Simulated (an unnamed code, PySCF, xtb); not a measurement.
Reaction R1 + R2 → P1 + P2, each structure at its B3LYP-D3(BJ)/def2-SVP stationary point, reached from a drawn start (curvature not checked).
R1: F2H6O2Si3 (SMILES F[Si](F)(O[SiH3])O[SiH3]), charge 0, multiplicity 1.
P1, FH7O3Si3 (SMILES O[Si](F)(O[SiH3])O[SiH3]) (charge 0, multiplicity 1):
| atom | x (Å) | y (Å) | z (Å) |
|---|---|---|---|
| O | 0.0503 | 2.1486 | -0.7413 |
| Si | -0.2022 | 1.0104 | 0.4131 |
| F | -0.1416 | 1.7023 | 1.8704 |
| O | -1.6622 | 0.2902 | 0.2824 |
| Si | -2.3043 | -1.2507 | 0.2021 |
| O | 0.9859 | -0.0981 | 0.2880 |
| Si | 2.5024 | -0.3379 | -0.3707 |
| H | -0.5591 | 2.8936 | -0.7938 |
| H | -3.7799 | -1.1150 | 0.0898 |
| H | -1.9579 | -2.0190 | 1.4298 |
| H | -1.7724 | -1.9637 | -0.9930 |
| H | 3.0410 | -1.6012 | 0.1975 |
| H | 3.4014 | 0.7973 | -0.0231 |
| H | 2.3985 | -0.4568 | -1.8512 |
P2: HF (SMILES F), charge 0, multiplicity 1.
R2: H2O (SMILES O), charge 0, multiplicity 1.

```tsv
level	reaction energy (kcal/mol)
GFN1-xTB	11.08
HF/aug-cc-pV(D+d)Z	10.00
HF/aug-cc-pV(T+d)Z	10.58
HF/aug-cc-pV(Q+d)Z	10.96
PBE/def2-TZVPPD	9.30
PBE-D3(BJ)/def2-TZVPPD	8.72
PBE-D4/def2-TZVPPD	8.68
BLYP-D3(BJ)/def2-TZVPPD	9.37
r2SCAN/def2-TZVPPD	9.59
r2SCAN-D3(BJ)/def2-TZVPPD	9.38
r2SCAN-D4/def2-TZVPPD	9.41
B3LYP/def2-TZVPPD	10.18
PBE0-D3(BJ)/def2-TZVPPD	8.49
PBE0-D4/def2-TZVPPD	8.49
M06-2X/def2-TZVPPD	8.67
wB97M-V/def2-TZVPPD	8.95
MP2/aug-cc-pV(D+d)Z	8.43
SCS-MP2/aug-cc-pV(Q+d)Z	9.62
CCSD/aug-cc-pV(D+d)Z	9.12
CCSD(T)/aug-cc-pV(D+d)Z	8.89
```

P less R. No zero-point or thermal terms. One arrangement of each flexible species, with no search for the lowest.

Frozen-core correlation throughout.

Codes used: unnamed code (Gaussian basis) for Hartree–Fock, density functionals and correlated methods; PySCF for M06-2X and the D3/D4 terms; xtb for the GFN methods. All values are computed, each at the level named.

The unnamed code is an electronic-structure program.
